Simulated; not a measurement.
Reactions of CH$_{6}$AlBO, SMILES `[BH2][AlH][O]C`.

Program: an electronic-structure code. Geometries: PBE0-D4/def2-TZVP. ΔE: electronic, gas phase. CBS: MP2 limit from def2 TZ/QZ plus the TZ coupled-cluster correction, frozen cores. This one scheme is used for every species. DFT in def2-TZVPP. B3LYP here is the variant with VWN-RPA as its local correlation; programs differ in this. For Br, Ge outer-core shells are correlated without core-valence functions, which leaves a few kJ/mol of doubt a bond. Scalar relativity is left out up to krypton. Each species was taken in one conformer, which may not be the lowest.

```
                                                                               reaction  ωB97M-V (kJ/mol)  B3LYP-D4 (kJ/mol)  PBE-D4 (kJ/mol)
                            `[BH2][AlH][O]C` + `CB[SiH2]S` → `C[O][AlH][SiH2]S` + `BBC`               -51                -55              -61
`[BH2][AlH][O]C` + `C[SiH2][O][GeH2][CH3]` → `[BH2][AlH][O][SiH2]C` + `C[O][GeH2][CH3]`               -13                -12              -11
                                                     `[BH2][AlH][O]C` → `OB[CH2][AlH2]`              -174               -162             -173
                                                      `[BH2][AlH][O]C` → `OC[BH][AlH2]`               132                136              118
                                      `[BH2][AlH][O]C` + H₂O → `[BH2][AlH][OH]` + CH₃OH                -5                 -3               -4
                            `[BH2][AlH][O]C` + `B[O][GeH3]` → `C[O][AlH][GeH3]` + `BOB`              -153               -154             -155
                `[BH2][AlH][O]C` + `[SiH3][SiH2]SCS` → `C[O][AlH][SiH2][SiH3]` + `BSCS`               -94                -98             -111
                                         `[BH2][AlH][O]C` + HBr → `C[O][AlH][Br]` + BH₃              -203               -199             -185
        `[BH2][AlH][O]C` + `C[SiH](N)O[SiH3]` → `[BH2][AlH][CH3]` + `CO[SiH](N)O[SiH3]`                25                 26               26
      `[BH2][AlH][O]C` + `F[Si](F)(Cl)O[SiH3]` → `B[Si](F)(Cl)O[SiH3]` + `C[O][AlH][F]`               -55                -61              -62
```

Q: Give the CCSD(T)/CBS values in the same order. (Best estimate.)

A: the program gave: -48, -14, -167, 136, -3, -153, -96, -202, 24, -56 kJ/mol.

Largest T1 diagnostic: 0.014, for `C[O][AlH][SiH2][SiH3]`.

Wall times of runs on species here (2 to 15 atoms): PBE-D4/def2-TZVPP single point (27 runs), 0.25 to 8 s each on 2 to 4 threads, plus one NVIDIA H100 GPU for 3 of the runs; B3LYP-D4/def2-TZVPP single point (27 runs), 0.25 to 8.5 s each on 2 to 4 threads, plus one NVIDIA H100 GPU for 3 of the runs; PBE0-D4/def2-TZVP relaxation (27 runs), 0.8 s to 3.4 min each on 2 to 4 threads, plus one NVIDIA H100 GPU for 3 of the runs; PBE0-D4/def2-TZVP vibrational analysis (20 runs), 0.8 s to 3.9 min each on 2 to 4 threads. They ran on various AMD EPYC, Arm Neoverse and Intel Xeon processors (where recorded). Some hosts and some GPUs were shared with other jobs. The program was a development build.
